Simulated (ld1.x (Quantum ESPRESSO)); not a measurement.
# Th (Z = 90): TM pseudisation with PBE, fully relativistic reference atom.

ld1.x (Quantum ESPRESSO) 7.5 input, shortened:

```
&input
   title='Th', zed=90., rel=2, dft='PBE', iswitch=3,
   config='[Rn] 5f0 6d2 7s1.5 7p0.5', rel_dist='average'
 /
 &inputp
   pseudotype=2, tm=.true., lloc=-1, rcloc=1.85,
   nlcc=.false.
 /
4
6S  1  0   2.00   0.00  1.65  1.65  0.0
6P  2  1   6.00   0.00  3.30  3.30  0.0
5D  3  2  10.00   0.00  1.15  1.15  0.0
5F  4  3   0.00   0.00  1.45  1.45  0.0
 &test
   configts(1)='5d10 5f0 6s2 6p6 6d2 7s1.5 7p0.5'
 /
```

Open shells are filled in proportion to 2j + 1 (rel_dist='average').

Occupied shells without a wave of their own: 6d, 7p, 7s. They enter only through the test configuration that unscreens the potential.

All-electron outer shells of the reference configuration (PBE, scalar-relativistic, ld1.x):

```tsv
shell	level (eV)	outermost node (bohr)	outermost maximum (bohr)
5s	-283.95	0.39	0.66
5p	-191.25	0.42	0.73
5d	-91.58	0.44	0.83
6s	-46.57	0.81	1.42
6p	-24.00	0.93	1.67
7s	-4.83	1.82	3.49
5f	-4.47	0.46	1.15
6d	-3.62	1.12	2.40
7p	-1.57	2.27	4.83
```

(1) Does the generator finish with these settings?

Answers

(1) No. ld1.x (Quantum ESPRESSO) 7.5 stopped with "run_pseudo: Errors in PS-KS equation": the pseudo-atom solver did not find the valence states with the expected number of nodes, which is the usual sign of a ghost state. Before that it printed "Warning: n=2, l=0 expected 1 nodes, found 2".

Run time: the run behind this lasted 1.4 s of wall time on one thread (processor not recorded).
